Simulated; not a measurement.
`C#[C][GeH2][GaH2]` and `C#[C][GeH3]` differ in one atom or group.

PBE0-D4/def2-TZVP geometries, multiplicity 1.

Scalar relativity is left out up to krypton.

```json
{"property": "LUMO energy (B3LYP/def2-TZVPP) / eV", "`C#[C][GeH2][GaH2]`": "-2.42"}
{"property": "HOMO–LUMO gap (ωB97M-V/def2-TZVPP) / eV", "`C#[C][GeH2][GaH2]`": "8.95"}
{"property": "HOMO energy (B3LYP/def2-TZVPP) / eV", "`C#[C][GeH2][GaH2]`": "-7.15"}
{"property": "size of the dipole moment (B3LYP/def2-TZVPP) / D", "`C#[C][GeH2][GaH2]`": "0.59"}
{"property": "size of the dipole moment (PBE/def2-TZVPP) / D", "`C#[C][GeH2][GaH2]`": "0.57"}
{"property": "LUMO energy (ωB97M-V/def2-TZVPP) / eV", "`C#[C][GeH2][GaH2]`": "-0.42"}
```

Question: What does the change do to each property? (Best estimate.)

Answer: The calculation gave: 
```tsv
property	`C#[C][GeH3]`	shift
LUMO energy (B3LYP/def2-TZVPP) / eV	-0.02	2.40
HOMO–LUMO gap (ωB97M-V/def2-TZVPP) / eV	12.66	3.71
HOMO energy (B3LYP/def2-TZVPP) / eV	-7.93	-0.78
size of the dipole moment (B3LYP/def2-TZVPP) / D	0.04	-0.55
size of the dipole moment (PBE/def2-TZVPP) / D	0.06	-0.51
LUMO energy (ωB97M-V/def2-TZVPP) / eV	2.23	2.65
```

With PBE0 the HOMO falls by 0.83 eV and the LUMO rises by 2.36 eV, so the gap widens by about 3.19 eV. PBE moves the HOMO by -0.65 eV and ωB97M-V by -1.06 eV. The zero-point energy changes by -15.2 kJ/mol with -6 modes. Dipoles are sizes alone; their direction can turn.

Positive LUMOs are unbound, so they and the gaps depend on the basis.

B3LYP here is the variant with VWN-RPA as its local correlation; programs differ in this.

Wall-clock times of runs on species here (7 to 9 atoms): PBE0-D4/def2-TZVPP single point (2 runs), 1.6 to 2.7 s each; B97M-V/def2-TZVPP single point (2 runs), 4.6 to 8.5 s each; wB97M-V/def2-TZVPP single point (2 runs), 6 to 10 s each; PBE0-D4/def2-TZVP relaxation (2 runs), 9.5 to 83 s each; PBE0-D4/def2-TZVP vibrational analysis (2 runs), 76 s to 2 min each. They ran on 2 to 4 threads of Arm Neoverse V2 (where recorded). Some hosts were shared, and the program was a development build.
